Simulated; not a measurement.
The same redistribution along the group O, S, Se.

Computed with an electronic-structure code on PBE0-D4/def2-TZVP structures; ΔE is electronic, products minus reactants. CBS: MP2 limit from def2 TZ/QZ plus the TZ coupled-cluster correction, frozen cores. def2 core potentials past Kr. For Ge, In, Se outer-core shells are correlated without core-valence functions, which leaves a few kJ/mol of doubt a bond. Scalar relativity is left out up to krypton. One conformer a species, not always the lowest.

**Question.** Order these by ΔE at CCSD(T)/CBS, lowest first. (Estimate.)
A. `[GeH3][SeH]` + `N=[C](N)[InH2]` → `[SeH][InH2]` + `N=[C](N)[GeH3]`
B. `[OH][GeH3]` + `N=[C](N)[InH2]` → `[OH][InH2]` + `N=[C](N)[GeH3]`
C. `[SH][GeH3]` + `N=[C](N)[InH2]` → `[SH][InH2]` + `N=[C](N)[GeH3]`

**Answer.** A (-0.64 eV), C (-0.55 eV), B (-0.19 eV).

Largest T1 diagnostic: 0.017, for `[OH][InH2]`.

Wall-clock times of runs on species here: PBE0-D4/def2-TZVP vibrational analysis (7 runs), 11 s to 3 min each. They ran on 2 to 4 threads of various AMD EPYC, Arm Neoverse and Intel Xeon processors (where recorded). Some shared hosts; development build.
